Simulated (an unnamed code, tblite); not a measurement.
Spin states of WCp(C6H6) (C₁₁H₁₁W), formally d⁵, each relaxed with PBE-D4/def2-SVP in the unnamed code. Electronic energies in the gas phase.

In the def2 sets W takes a core potential; there is no spin–orbit coupling. The xTB rows come from tblite. Correlated methods freeze 11 core orbitals; core or outer-core shells of W are correlated, in sets that lack core-valence functions.

Doublet geometry:

```xyz
23

W     0.0052    0.0241    0.0024
C     1.6094    1.6827    0.2411
C     0.5138    1.9905    1.1222
C    -0.6534    2.2272    0.3142
C    -0.2794    2.0644   -1.0658
C     1.1190    1.7287   -1.1111
H     2.6419    1.4729    0.5459
H     0.5652    2.0561    2.2159
H    -1.6480    2.5046    0.6842
H    -0.9394    2.1957   -1.9321
H     1.7125    1.5594   -2.0178
C     0.5197   -1.9119   -1.0011
C     0.9880   -1.9574    0.3623
C     0.0765   -1.6908    1.4466
C    -1.3029   -1.3787    1.1689
C    -1.7712   -1.3348   -0.1930
C    -0.8610   -1.6012   -1.2776
H     1.2218   -2.0783   -1.8298
H     2.0481   -2.1569    0.5718
H     0.4419   -1.6833    2.4830
H    -1.9868   -1.1324    1.9931
H    -2.8122   -1.0540   -0.4058
H    -1.2085   -1.5265   -2.3176
```

Quartet geometry:

| atom | x (Å) | y (Å) | z (Å) |
| --- | --- | --- | --- |
| W1 | 0.252 | -0.052 | 0.101 |
| C2 | 1.387 | -2.072 | 0.639 |
| C3 | 1.036 | -2.122 | -0.749 |
| C4 | -0.403 | -2.086 | -0.840 |
| C5 | -0.930 | -2.022 | 0.492 |
| C6 | 0.181 | -2.019 | 1.414 |
| H7 | 2.407 | -2.088 | 1.042 |
| H8 | 1.735 | -2.192 | -1.592 |
| H9 | -0.993 | -2.128 | -1.763 |
| H10 | -1.992 | -2.008 | 0.764 |
| H11 | 0.114 | -2.004 | 2.509 |
| C12 | -0.090 | 1.887 | 1.247 |
| C13 | 1.035 | 2.115 | 0.391 |
| C14 | 0.921 | 1.828 | -1.006 |
| C15 | -0.369 | 1.409 | -1.534 |
| C16 | -1.584 | 1.704 | -0.774 |
| C17 | -1.351 | 1.472 | 0.650 |
| H18 | 0.023 | 1.983 | 2.337 |
| H19 | 2.004 | 2.413 | 0.818 |
| H20 | 1.814 | 1.875 | -1.648 |
| H21 | -0.419 | 1.183 | -2.612 |
| H22 | -2.584 | 1.629 | -1.221 |
| H23 | -2.195 | 1.294 | 1.337 |

Run but left out: MP2/def2-SVP (quartet: ⟨S²⟩ 3.97, where a pure state has 3.75).

Only these spin states were relaxed. A sextet, which d5 allows, wasn't run and may lie lower.

```json
{"level": "GFN1-xTB", "quartet − doublet (kJ/mol)": "289.9", "lowest of these": "doublet", "remarks": "–"}
{"level": "GFN2-xTB", "quartet − doublet (kJ/mol)": "188.0", "lowest of these": "doublet", "remarks": "–"}
{"level": "HF/def2-SVP", "quartet − doublet (kJ/mol)": "113.8", "lowest of these": "doublet", "remarks": "spin-contaminated (⟨S²⟩ 0.89) (doublet), spin-contaminated (⟨S²⟩ 3.97) (quartet)"}
{"level": "HF/def2-TZVP", "quartet − doublet (kJ/mol)": "118.4", "lowest of these": "doublet", "remarks": "spin-contaminated (⟨S²⟩ 0.90) (doublet), spin-contaminated (⟨S²⟩ 3.99) (quartet)"}
{"level": "PBE-D4/def2-TZVP", "quartet − doublet (kJ/mol)": "230.3", "lowest of these": "doublet", "remarks": "–"}
{"level": "r2SCAN-D4/def2-TZVP", "quartet − doublet (kJ/mol)": "209.1", "lowest of these": "doublet", "remarks": "–"}
{"level": "PBE0-D4/def2-TZVP", "quartet − doublet (kJ/mol)": "224.6", "lowest of these": "doublet", "remarks": "–"}
{"level": "PBE-QIDH/def2-TZVP", "quartet − doublet (kJ/mol)": "254.5", "lowest of these": "doublet", "remarks": "–"}
```

```tsv
state	donor atoms	mean metal–ligand distance (Å)	range (Å)	Mulliken spin on the metal (PBE0)
doublet	11	2.278	2.24–2.32	1.21
quartet	11	2.355	2.28–2.69	2.31
```

⟨S²⟩ at PBE0-D4/def2-TZVP: doublet 0.77 (pure 0.75), quartet 3.79 (pure 3.75).

Change of the quartet − doublet gap on mixing in exact exchange, in kJ/mol: PBE to PBE0 (25 % exact exchange) -5.7.

The xTB methods have no spin-polarisation term.

Run times (inputs of 23 atoms), wall time on Intel Xeon at 2.5 GHz, for example: MP2/def2-SVP single point in the unnamed code (2 runs), 33 to 35 s each on 4 threads; PBE-D4/def2-TZVP single point in the unnamed code (2 runs), 37 to 44 s each on 4 threads; r2SCAN-D4/def2-TZVP single point in the unnamed code (2 runs), 69 to 72 s each on 4 threads; PBE0-D4/def2-TZVP single point in the unnamed code (2 runs), 85 to 86 s each on 4 threads; PBE-D4/def2-SVP relaxation in the unnamed code (2 runs), 54 s to 3.1 min each on 4 threads. The hosts were shared, so the times are rough. The unnamed code was a development build.
